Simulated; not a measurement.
Born–Oppenheimer molecular dynamics of C$_{2}$H$_{7}$NOSi (12 atoms, charge 0, multiplicity 1). It starts from a relaxed structure.

Theory: RKS B3LYP-D4/STO-3G.

- ensemble: NVE (velocity Verlet)
- time step: 0.25 fs
- steps asked: 400
- starting velocities drawn for: 500 K
- seed: 988298

First frame:

```xyz
12
Properties=species:S:1:pos:R:3
N -0.729 1.296 -0.026
C -0.077 -0.066 -0.074
Si 1.488 -0.517 0.798
C -0.859 -0.862 -0.866
O -2.000 -0.320 -1.427
H -0.047 2.032 -0.360
H -0.929 1.563 0.977
H 1.808 -1.897 0.519
H 1.353 -0.337 2.227
H 2.582 0.325 0.361
H -0.655 -1.920 -1.101
H -1.856 0.648 -0.993
```

What does the run give?

All steps were run.

| Quantity | Value |
| --- | --- |
| steps done | 400 |
| time covered | 100 fs |
| mean temperature over the second half | 245 K |
| spread of the potential energy over the second half | 7.8 meV per atom |
| mean potential energy of the second half above the start | 27.5 meV per atom |

The conserved energy stayed within 0.07 meV per atom of its start (net change 0.06 meV per atom), so the integration is sound. The temperature averaged 0.49 of the 500 K drawn at the start: a run that starts near a minimum puts about half its kinetic energy into the potential. A run of 0.1 ps of so small a system gives no equilibrium averages. Limits of this set-up: minimal basis.

What happens to the structure?

The same pairs are bonded in the first frame and the last. Pairs count as bonded within 1.25 times the sum of covalent radii (0.12 Å more for H–H). Another seed would give other details.

How do temperature and energy run in time?


```json
{"time (fs)": "0.0", "T (K)": "500", "potential energy less start (eV)": "0.000", "conserved less start (meV/atom)": "0.00"}
{"time (fs)": "5.0", "T (K)": "181", "potential energy less start (eV)": "0.413", "conserved less start (meV/atom)": "0.04"}
{"time (fs)": "10.0", "T (K)": "305", "potential energy less start (eV)": "0.252", "conserved less start (meV/atom)": "0.01"}
{"time (fs)": "15.0", "T (K)": "271", "potential energy less start (eV)": "0.297", "conserved less start (meV/atom)": "0.04"}
{"time (fs)": "20.0", "T (K)": "276", "potential energy less start (eV)": "0.290", "conserved less start (meV/atom)": "0.03"}
{"time (fs)": "25.0", "T (K)": "160", "potential energy less start (eV)": "0.441", "conserved less start (meV/atom)": "0.05"}
{"time (fs)": "30.0", "T (K)": "360", "potential energy less start (eV)": "0.181", "conserved less start (meV/atom)": "0.02"}
{"time (fs)": "35.0", "T (K)": "180", "potential energy less start (eV)": "0.415", "conserved less start (meV/atom)": "0.05"}
{"time (fs)": "40.0", "T (K)": "253", "potential energy less start (eV)": "0.320", "conserved less start (meV/atom)": "0.04"}
{"time (fs)": "45.0", "T (K)": "264", "potential energy less start (eV)": "0.306", "conserved less start (meV/atom)": "0.05"}
{"time (fs)": "50.0", "T (K)": "214", "potential energy less start (eV)": "0.370", "conserved less start (meV/atom)": "0.06"}
{"time (fs)": "55.0", "T (K)": "160", "potential energy less start (eV)": "0.440", "conserved less start (meV/atom)": "0.06"}
{"time (fs)": "60.0", "T (K)": "278", "potential energy less start (eV)": "0.288", "conserved less start (meV/atom)": "0.05"}
{"time (fs)": "65.0", "T (K)": "238", "potential energy less start (eV)": "0.340", "conserved less start (meV/atom)": "0.05"}
{"time (fs)": "70.0", "T (K)": "204", "potential energy less start (eV)": "0.383", "conserved less start (meV/atom)": "0.05"}
{"time (fs)": "75.0", "T (K)": "323", "potential energy less start (eV)": "0.229", "conserved less start (meV/atom)": "0.04"}
{"time (fs)": "80.0", "T (K)": "233", "potential energy less start (eV)": "0.345", "conserved less start (meV/atom)": "0.06"}
{"time (fs)": "85.0", "T (K)": "175", "potential energy less start (eV)": "0.420", "conserved less start (meV/atom)": "0.06"}
{"time (fs)": "90.0", "T (K)": "288", "potential energy less start (eV)": "0.275", "conserved less start (meV/atom)": "0.05"}
{"time (fs)": "95.0", "T (K)": "261", "potential energy less start (eV)": "0.309", "conserved less start (meV/atom)": "0.05"}
{"time (fs)": "100.0", "T (K)": "184", "potential energy less start (eV)": "0.409", "conserved less start (meV/atom)": "0.06"}
```

Time of the run: 11 min on 1 thread of Arm Neoverse V1 (shared host), peak memory 0.2 GiB.
